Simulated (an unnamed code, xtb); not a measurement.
## Relative energy of two isomers of C4H6O2Si

Structure I: `Oc1occc1[SiH3]`, a singlet. Structure II: `Oc1cc([SiH3])co1`, a singlet. Both are isolated molecules in the gas phase, relaxed with PBE-D3(BJ)/def2-SVP; the shapes shown needn't be the lowest conformers.

I (Å):

```xyz
13

C    -0.8456    0.9235    2.3560
C     0.8132   -0.4044    1.7982
C     0.8630    0.6672    0.9487
C    -0.2263    1.5624    1.2975
O    -1.9123    1.2867    3.0826
O    -0.2481   -0.2501    2.6761
Si   -0.6951    3.1891    0.5174
H    -2.0767    0.5956    3.7532
H     1.4041   -1.3150    1.9274
H     1.5944    0.8229    0.1471
H    -2.0926    3.1632   -0.0437
H     0.2690    3.4619   -0.6051
H    -0.6233    4.3280    1.5004
```

II (Å):

| atom | x (Å) | y (Å) | z (Å) |
| --- | --- | --- | --- |
| C | -0.8219 | 0.2232 | 2.7776 |
| C | -0.0536 | 0.2864 | 1.6397 |
| C | -0.1554 | 1.6558 | 1.1726 |
| C | -0.9776 | 2.2989 | 2.0714 |
| O | -1.0896 | -0.7880 | 3.6172 |
| O | -1.3909 | 1.4281 | 3.0581 |
| Si | 0.6375 | 2.4437 | -0.3246 |
| H | -1.6782 | -0.4487 | 4.3189 |
| H | 0.5103 | -0.5395 | 1.1962 |
| H | 2.1393 | 2.3610 | -0.2535 |
| H | 0.2289 | 3.8906 | -0.3815 |
| H | 0.2022 | 1.7619 | -1.5945 |
| H | -1.3543 | 3.3224 | 2.1563 |

Runs give these differences E(II) − E(I): GFN2-xTB +0.057 eV; HF/STO-3G +0.030 eV (at GFN2-xTB geometries); r2SCAN-D4/def2-SVP +0.063 eV (at GFN2-xTB geometries).

Problem. Estimate E(II) − E(I) at the level CCSD(T)/def2-SVP + ΔMP2/def2-TZVPP.

Solution. Too close to call at this level: CCSD(T)/def2-SVP + ΔMP2/def2-TZVPP gives E(II) − E(I) = +0.037 eV.

The same difference at several levels:

```json
{"level": "GFN2-xTB", "geometry": "GFN2-xTB", "E(II) − E(I) (eV)": "+0.057", "departure from the last row (eV)": "+0.020", "job, with rough time for the two": "optimisation"}
{"level": "HF/STO-3G", "geometry": "GFN2-xTB", "E(II) − E(I) (eV)": "+0.030", "departure from the last row (eV)": "−0.008", "job, with rough time for the two": "single point, 1 s"}
{"level": "r2SCAN-D4/def2-SVP", "geometry": "GFN2-xTB", "E(II) − E(I) (eV)": "+0.063", "departure from the last row (eV)": "+0.026", "job, with rough time for the two": "single point, 6.6 s"}
{"level": "PBE-D3(BJ)/def2-SVP", "geometry": "PBE-D3(BJ)/def2-SVP", "E(II) − E(I) (eV)": "+0.047", "departure from the last row (eV)": "+0.009", "job, with rough time for the two": "optimisation, 30 s"}
{"level": "HF/def2-SVP", "geometry": "PBE-D3(BJ)/def2-SVP", "E(II) − E(I) (eV)": "+0.070", "departure from the last row (eV)": "+0.033", "job, with rough time for the two": "part of the CCSD(T) run"}
{"level": "MP2/def2-SVP", "geometry": "PBE-D3(BJ)/def2-SVP", "E(II) − E(I) (eV)": "+0.056", "departure from the last row (eV)": "+0.018", "job, with rough time for the two": "part of the CCSD(T) run"}
{"level": "CCSD(T)/def2-SVP", "geometry": "PBE-D3(BJ)/def2-SVP", "E(II) − E(I) (eV)": "+0.060", "departure from the last row (eV)": "+0.023", "job, with rough time for the two": "single point"}
{"level": "CCSD(T)/def2-SVP + ΔMP2/def2-TZVPP", "geometry": "PBE-D3(BJ)/def2-SVP", "E(II) − E(I) (eV)": "+0.037", "departure from the last row (eV)": "", "job, with rough time for the two": "single point, 69 s"}
```

As drawn, both hold the same kinds of bond in the same numbers.

The largest departure from CCSD(T)/def2-SVP + ΔMP2/def2-TZVPP is that of HF/def2-SVP, 0.033 eV. The last row adds to CCSD(T) the change of the MP2 difference between the two basis sets, here −0.023 eV.

With thermal terms from frequencies at re-optimised GFN2-xTB minima (ideal gas, soft modes damped towards free rotors, one conformer each, 298.15 K, 1 atm): the zero-point term adds 0.000 eV; ΔH is +0.036 and ΔG +0.040 eV.

The correlated steps freeze 11 core orbitals. Codes used: unnamed code, xtb 6.7.1; the last row on 2 threads of Intel(R) Xeon(R) Platinum 8375C CPU @ 2.90GHz (Ice Lake) on a shared host.
